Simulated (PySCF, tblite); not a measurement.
Compound: C7H4FNO.
SMILES: `Fc1cncc2occc12`

The calculation used PBE0/pcSseg-1 in PySCF (dipole) on a GFN2-xTB geometry, gas phase.

Masses are those of the commonest isotopes; rigid-rotor values at the optimised geometry. 

Problem. Give the principal moments of inertia and the rotational constants in GHz.

Solution. Ia = 219.77, Ib = 341.43, Ic = 561.20 u·Å²; 505379 MHz·u·Å²/I gives 2300, 1480 and 900.5 MHz, that is A = 2.2996, B = 1.4802, C = 0.9005 GHz.

Problem. Classify the top.

Solution. An asymmetric top: κ = (2 × 1480 − 2300 − 900.5)/(2300 − 900.5) = -0.17.

Problem. What does the inertial defect say?

Solution. Planar: Δ = Ic − Ia − Ib = 0.00 u·Å². For a rigid frame Δ = −2 Σ m c², so it vanishes when all atoms lie in the ab plane; here none is more than 0.01 Å from it.

Problem. Which types of transition are allowed, and where do some lines up to J = 5 fall?

Solution. The dipole components are |μa| = 2.41 D, |μb| = 1.50 D, |μc| = 0.00 D; the mirror of this Cs structure is the ab plane, so μc vanishes by symmetry and there are no c-type lines. The squared components, which scale the intensities, stand as 1.00 : 0.39 (a : b). Some lines, for components of 0.1 D or more:

```csv
type,branch,"J(Ka,Kc)",MHz,lower level (cm⁻¹)
b,Q,"5(3,2) ← 5(2,3)",3976,1.456
b,Q,"3(3,0) ← 3(2,1)",4781,0.656
a,R,"2(1,1) ← 1(1,0)",5341,0.126
b,R,"5(3,2) ← 4(4,1)",5907,1.392
a,Q,"5(1,4) ← 5(1,5)",7535,1.050
a,R,"3(1,2) ← 2(1,1)",7839,0.304
a,R,"5(0,5) ← 4(0,4)",9933,0.718
a,R,"5(4,1) ← 4(4,0)",12465,1.392
b,R,"4(2,2) ← 3(1,3)",16809,0.452
b,R,"5(4,1) ← 4(3,2)",19981,1.142
```

Problem. Estimate the classical rotational partition function at 10 K, 100 K and 200 K.

Solution. Point group Cs, symmetry number σ = 1; q = (√π/σ)·√((kT/h)³/(ABC)), k/h = 20836.6 MHz/K: 3040 at 10 K, 96300 at 100 K, 272000 at 200 K.

Its GFN2-xTB frequencies are all real (lowest 171 cm⁻¹). These are rigid-rotor constants of the computed structure; measured ground-state constants (B0) also hold zero-point vibration. Quadrupole hyperfine structure (14N) is left out.

Wall time with 14 atoms in the input: PBE0/pcSseg-1 NMR shielding in PySCF, 46 s, on one thread of Intel Xeon Platinum 8259CL. Time covers all that its run computed. The hosts were shared with other jobs.
